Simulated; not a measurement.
Rb4+, configuration [Ar] 3d10 4s2 4p3.

All-electron calculation, Dirac Kohn-Sham, exchange-only LDA, spin-unpolarised, spherical densities, finite nucleus; open shells fill j = l - 1/2 first; Fermi nuclear charge, rms radius 4.2036 fm. Program: a radial shooting solver on a logarithmic mesh with Libxc functionals.

Energy parts (Ry):
total: -5940.23061
kinetic: 6112.61720
electron-nucleus: -14238.09418
Hartree: 2370.03113
exchange: -184.78476

Orbitals (lengths in bohr, moments of r in powers of bohr; <r^-3> diverges for s and p1/2):
| orbital | occ. | eigenvalue (Ry) | <r^-3> |
|---|---|---|---|
| 1s1/2 | 2 | -1106.506 | - |
| 2s1/2 | 2 | -151.0350 | - |
| 2p1/2 | 2 | -137.4563 | - |
| 2p3/2 | 4 | -132.9965 | 1564 |
| 3s1/2 | 2 | -25.49895 | - |
| 3p1/2 | 2 | -20.63023 | - |
| 3p3/2 | 4 | -19.95717 | 238.4 |
| 3d3/2 | 4 | -11.39871 | 31.93 |
| 3d5/2 | 6 | -11.28398 | 30.76 |
| 4s1/2 | 2 | -5.65497 | - |
| 4p1/2 | 2 | -4.40162 | - |
| 4p3/2 | 1 | -4.31413 | 31.20 |
| 4d3/2 | 0 | -2.50526 | 2.741 |
| 4d5/2 | 0 | -2.49557 | 2.656 |
| 5s1/2 | 0 | -2.13398 | - |

The highest occupied level is 4p3/2 at -58.697 eV. Summed over all electrons, <r^2> = 18.10 bohr^2, which gives a Langevin (diamagnetic) susceptibility term of -14.3 x 10^-6 cm^3/mol. For comparison, the ionisation energy in NIST's Atomic Spectra Database is 68.4 eV (theoretical). In exact Kohn-Sham theory the highest level is minus the ionisation energy, but local and semilocal functionals leave it too shallow, through self-interaction and a potential that decays too fast; potentials with the right tail come closer. The electron density at the nucleus is 5.47e+04 e/bohr^3.

Beside tabulated values, note that spin-unpolarised runs miss the spin-polarisation part of the exchange energy of open shells.

Timing: the calculation behind this took 0.1 s (wall time) on one thread of Arm Neoverse V2. The host was shared with other jobs.
